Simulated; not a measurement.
Kinetic energies: the exact non-interacting value of the Kohn-Sham orbitals and orbital-free approximations, in hartree. Species: At2+ [Hg] 6p3; Og [Rn] 5f14 6d10 7s2 7p6; Bi4+ [Xe] 4f14 5d10 6s1. Method: non-relativistic Kohn-Sham, exchange-only LDA, spin-polarised, spherical densities, point nucleus; computed with a radial shooting solver on a logarithmic mesh with Libxc functionals. Every spin shell is full or empty, so the densities are truly spherical. Functionals are evaluated on that one density, not self-consistently.

functional         At2+       Og     Bi4+
exact           21251.7  46303.5  20078.7
Thomas-Fermi      20292    44415    19164
von Weizsacker   7367.1    14373   7018.0
TF + vW           27659    58788    26182
TF + vW/9         21111    46012    19944
LC94              21259    46316    20084
APBEK             21264    46320    20089
Perdew 92         21112    46015    19945
LKT               24556    52666    23229
PG1               23826    51243    22534
DePristo-Kress    21211    46203    20040

Cost: 3 timed runs behind this took 0.52 to 0.66 s of wall time each, on one thread (processor not recorded).
